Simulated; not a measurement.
Calculated with an electronic-structure code (gas phase, PBE0-D4/def2-TZVP geometries, no zero-point term in ΔE). CCSD(T)/CBS adds triple-zeta CCSD(T) − MP2 to the extrapolated MP2 energy (def2 sets, frozen cores). Functionals use def2-TZVPP. B3LYP here is the variant with VWN-RPA as its local correlation; programs differ in this. One conformer a species, not always the lowest.

Reaction (isomerisation): `O[SiH2]C[SiH2]F` → `FC[SiH2]O[SiH3]`

`O[SiH2]C[SiH2]F`:

Z-matrix (Å, degrees):
```
Si
C 1 1.870
O 1 1.650 2 112.2
H 1 1.483 2 109.6 3 116.5
H 1 1.488 2 108.9 3 -122.7
Si 2 1.854 1 115.8 3 -167.0
H 2 1.096 1 109.7 3 69.1
H 2 1.098 1 107.8 3 -47.3
H 3 0.957 1 117.9 2 -75.5
F 6 1.604 2 109.3 1 -53.5
H 6 1.484 2 111.9 1 -172.0
H 6 1.484 2 110.9 1 64.8
```

`FC[SiH2]O[SiH3]`:

```xyz
12

F    -0.783   -1.959    0.021
C    -1.506   -0.928   -0.581
Si   -0.317    0.429   -1.133
O     0.507    1.000    0.153
Si    1.495    0.576    1.391
H    -2.063   -1.348   -1.426
H    -2.234   -0.557    0.148
H     0.626   -0.130   -2.136
H    -1.108    1.535   -1.729
H     0.700   -0.017    2.495
H     2.509   -0.406    0.927
H     2.174    1.804    1.871
```

```json
{"level": "B2PLYP", "ΔE (kJ/mol)": "145.5", "difference from CCSD(T)/CBS": "-9.3"}
{"level": "PBE", "ΔE (kJ/mol)": "147.1", "difference from CCSD(T)/CBS": "-7.7"}
{"level": "r2SCAN", "ΔE (kJ/mol)": "151.0", "difference from CCSD(T)/CBS": "-3.8"}
{"level": "PBE0", "ΔE (kJ/mol)": "150.3", "difference from CCSD(T)/CBS": "-4.5"}
{"level": "B3LYP", "ΔE (kJ/mol)": "137.7", "difference from CCSD(T)/CBS": "-17.1"}
{"level": "HF/def2-TZVPP", "ΔE (kJ/mol)": "128.9", "difference from CCSD(T)/CBS": "-25.9"}
{"level": "SCS-MP2/def2-TZVPP", "ΔE (kJ/mol)": "149.9", "difference from CCSD(T)/CBS": "-4.9"}
{"level": "HF/def2-QZVPP", "ΔE (kJ/mol)": "129.2", "difference from CCSD(T)/CBS": "-25.6"}
{"level": "SCS-MP2/def2-QZVPP", "ΔE (kJ/mol)": "152.9", "difference from CCSD(T)/CBS": "-1.9"}
{"level": "HF/CBS(def2)", "ΔE (kJ/mol)": "129.2", "difference from CCSD(T)/CBS": "-25.6"}
{"level": "CCSD(T)/CBS", "ΔE (kJ/mol)": "154.8", "difference from CCSD(T)/CBS": "0"}
```

Largest T1 diagnostic among the species: 0.011.

In def2-TZVPP, CCSD(T) changes the Hartree–Fock value by +21.4 kJ/mol (the triples alone add +2.1 kJ/mol) and MP2 changes it by +33.2 kJ/mol. From PBE to PBE0 (25 % exact exchange), in def2-TZVPP and without D4, ΔE moves by +3.2 kJ/mol.

CCSD(T)/CBS has its own doubt, a few kJ/mol and more with outer-core shells, so smaller differences from it don't rank the levels.

Wall-clock times of runs on species here (12 atoms): PBE0-D4/def2-TZVPP single point (2 runs), 3.5 to 3.6 s each; MP2/def2-QZVPP single point (2 runs), 25 to 28 s each; PBE0-D4/def2-TZVP relaxation (2 runs), 56 to 66 s each; CCSD(T)/def2-TZVPP single point (2 runs), 3.4 to 3.9 min each. They ran on 4 threads of Arm Neoverse V1. The hosts were shared, and the program was a development build.
